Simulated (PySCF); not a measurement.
Heavy-atom effects in `C[Te](C)(F)F`, C2H6F2Te

Bonds: Te1-F2 2.008 Å, Te1-F3 2.008 Å, Te1-C4 2.117 Å, Te1-C8 2.117 Å. C4 carries H5, H6, H7; C8 carries H9, H10, H11.

Method: GIAO shieldings at PBE0/pcSseg-1 (x2c-TZVPall-2c with s functions decontracted on Te), gas phase, Gaussian nuclear model, PBE0-D3(BJ)/def2-SVP geometry; PySCF 2.14 with density-fitted X2C routines.

Equivalent atoms are averaged.

Isotropic shieldings, scalar-relativistic X2C:
```json
{"atoms": "Te1", "σ (ppm)": "1883"}
{"atoms": "F2/F3", "σ (ppm)": "269.2"}
{"atoms": "C4/C8", "σ (ppm)": "152.3"}
{"atoms": "H5/H6/H7/H9/H10/H11", "σ (ppm)": "28.92"}
```

(1) What does spin–orbit coupling add to each value?

(2) How much does spin–orbit coupling lower the total energy, and what happens to the HOMO–LUMO gap?

## Answers

(1) 
```
              atoms  place against the nearest atom past Zn  spin change  σ, full (ppm)
                Te1                                  itself         +871           2754
              F2/F3                                  bonded         +8.2          277.4
              C4/C8                                  bonded         +4.4          156.7
H5/H6/H7/H9/H10/H11                            2 bonds away        -0.32          28.60
```

Spin change: spin–orbit X2C less spin-free X2C; at a heavy nucleus it also holds the spin-dependent field terms, which shield all compounds of the element alike (a few ppm at F already). Among H and C the largest spin change is at C4/C8 (bonded): shielded by 4.4 ppm, so its chemical shift falls against a spin-free estimate.

(2) With screened-nuclear spin–orbit coupling the energy falls by 29.3 eV, nearly all of it in the cores of the heavy atoms; the gap goes from 7.46 to 7.41 eV.

Time and hardware: of two timed runs behind this (inputs of 11 atoms), the shorter took 30 s of wall time and the longer 75 s, on one thread of AMD EPYC 7R13. The hosts were shared, so the times are rough.
